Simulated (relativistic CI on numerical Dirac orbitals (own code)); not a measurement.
Method of calculation: Dirac-Coulomb-Breit CI, separate exchange-only KLI orbitals for each configuration, model QED (radiative potential, 1s self-energy scaled to tabulated hydrogen-like ionisation energies), unscaled Slater integrals (own radial code, finite nucleus).

The strongest absorption lines from the ground level of an ion, among the configurations computed and to levels below about 788 eV (vacuum wavelength in nm, gf): 2.3637 (5.1), 2.3750 (0.47), 2.3882 (0.59), 2.3934 (2.8), 2.5406 (0.87), 2.7440 (0.27), 2.7499 (0.38), 2.7861 (0.35).

Which ion is it?
A. No⁶³⁺
B. Hs⁷¹⁺
C. Fl⁷⁵⁺
D. Hs⁶⁹⁺

D. Hs⁶⁹⁺ has 39 electrons and the ground level 4s2.4p6.4d3 2D_3/2; the strongest line goes to 4s2.4p6.4d2.4f 2F°_5/2. The pattern of lines fixes the number of electrons, and along that sequence the line energies rise steadily with the charge (about as its square where n changes within one kind of shell, about linearly where n is kept but much faster in heavy ions where fine structure, which grows about as Z⁴, sets the gap, and irregularly where shells cross), which fixes Z. Configurations outside the model, such as inner-shell arrays, can give stronger lines. At this charge energies of transitions that change n are usually good to better than 1 %, and those within a shell (Δn = 0) to a few per cent.

LS names give the leading component of a level, which can be under half, so a name can repeat, a term be missing and a line seem to break the LS rules.

The run behind this took 1.2 s of wall time on one thread of Intel Xeon 6975P-C (Granite Rapids). The host was shared with other jobs, which can slow a run.
